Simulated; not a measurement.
All-electron atom: neutral iridium in [Xe] 4f14 5d7 6s2.

Method: scalar-relativistic Kohn-Sham, PBEsol, spin-polarised, spherical densities, point nucleus; open shells are filled with parallel spins first (spin-orbit coupling, left out, can overturn this in heavy ions); computed with a radial shooting solver on a logarithmic mesh with Libxc functionals.

Energy parts (eV):
part                       energy
total                  -484976.36
kinetic                 539281.11
electron-nucleus      -1203718.71
Hartree                 188741.78
exchange-correlation     -9280.54

Orbitals (lengths in bohr, moments of r in powers of bohr; <r^-3> diverges for s and p1/2; r(90%) holds 90 % of the orbital's charge):
| orbital | occ. | eigenvalue (eV) | <r> | <r^-3> | r(90%) |
|---|---|---|---|---|---|
| 1s up | 1 | -76111.29 | 0.01744 | - | 0.0318 |
| 1s down | 1 | -76111.29 | 0.01744 | - | 0.0318 |
| 2s up | 1 | -13314.64 | 0.07362 | - | 0.114 |
| 2s down | 1 | -13314.46 | 0.07362 | - | 0.114 |
| 2p up | 3 | -11567.11 | 0.06625 | 23040 | 0.108 |
| 2p down | 3 | -11566.97 | 0.06625 | 23040 | 0.108 |
| 3s up | 1 | -3113.915 | 0.1905 | - | 0.279 |
| 3s down | 1 | -3113.843 | 0.1905 | - | 0.279 |
| 3p up | 3 | -2603.059 | 0.1914 | 5217 | 0.286 |
| 3p down | 3 | -2602.979 | 0.1914 | 5217 | 0.286 |
| 3d up | 5 | -2040.916 | 0.1733 | 657.3 | 0.269 |
| 3d down | 5 | -2040.786 | 0.1733 | 657.3 | 0.269 |
| 4s up | 1 | -663.9465 | 0.4234 | - | 0.607 |
| 4s down | 1 | -663.7725 | 0.4234 | - | 0.607 |
| 4p up | 3 | -496.4087 | 0.4507 | 1239 | 0.654 |
| 4p down | 3 | -496.2424 | 0.4507 | 1239 | 0.654 |
| 4d up | 5 | -290.8052 | 0.4786 | 135.3 | 0.715 |
| 4d down | 5 | -290.6093 | 0.4785 | 135.3 | 0.715 |
| 5s up | 1 | -98.5753 | 0.9790 | - | 1.40 |
| 5s down | 1 | -97.2471 | 0.9755 | - | 1.40 |
| 4f up | 7 | -62.2767 | 0.5361 | 24.97 | 0.871 |
| 4f down | 7 | -61.9655 | 0.5344 | 25.04 | 0.867 |
| 5p up | 3 | -55.4182 | 1.136 | 197.5 | 1.65 |
| 5p down | 3 | -53.7567 | 1.131 | 200.3 | 1.65 |
| 5d up | 5 | -7.9506 | 1.702 | 10.81 | 2.68 |
| 6s up | 1 | -6.7832 | 2.834 | - | 4.22 |
| 5d down | 2 | -6.1608 | 1.750 | 10.56 | 2.80 |
| 6s down | 1 | -5.8608 | 2.959 | - | 4.44 |
| 6p up | 0 | -1.3183 | 4.434 | 9.413 | 6.98 |
| 6p down | 0 | -1.0192 | 4.842 | 7.214 | 7.71 |

The highest occupied level is 6s down at -5.861 eV. Summed over all electrons, <r^2> = 65.02 bohr^2, which gives a Langevin (diamagnetic) susceptibility term of -51.5 x 10^-6 cm^3/mol.

Run time: the run behind this took 0.48 s of wall time on one thread (processor not recorded).
